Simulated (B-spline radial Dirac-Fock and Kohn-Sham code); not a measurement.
**How the binding energies of Th⁷⁵⁺ add up**

System: the Th⁷⁵⁺ ion, configuration [Ne] 3s2 3p3; nuclear rms radius 5.7848 fm (A = 232).

Level of theory: multi-electron Dirac-Fock with separately optimised hole states, Breit and Lamb-shift corrections added in first order; a radial B-spline solver. No correlation. Energies are counted from the vacuum level. Subshells whose hole state is unreliable or did not converge are left out.

All terms are in eV, carry their sign (relaxation lowers the binding energy) and add up to the binding energy; ⟨r⟩ is the mean radius of the orbital in the initial state.

```
subshell  −ε (Koopmans)  relaxation    Breit      QED  binding energy  ⟨r⟩ (bohr)
      1s       117354.4      -35.27  -438.53  -237.53        116643.1       0.014
      2s        27244.0       -6.67   -53.16   -39.83         27144.3       0.058
   2p3/2        23019.8       -6.96   -45.26    -5.50         22962.1       0.057
      3s        10903.5       -0.72   -13.20   -10.85         10878.8       0.142
      3p        10026.5       -0.75   -14.41    -1.72         10009.7       0.147
```

For the deepest level, K (1s), the Breit terms make up -0.376 % of the binding energy, QED -0.204 % and orbital relaxation -0.030 %.

Going to the tabulated ground configuration of the next ion removes an electron from M2,3 (3p), computed at 10009.7 eV. NIST lists 9690 ± 100 eV as the ionisation energy of this species (theoretical), -319.67 eV from the computed value. Where a p, d or f shell is open in either ion the computed value averages over both j values and all terms, while the table refers to the lowest levels; that difference holds spin-orbit splitting (largest in heavy or highly charged ions), term energies where several electrons share open shells, and correlation, and it can reach 10 % or more.
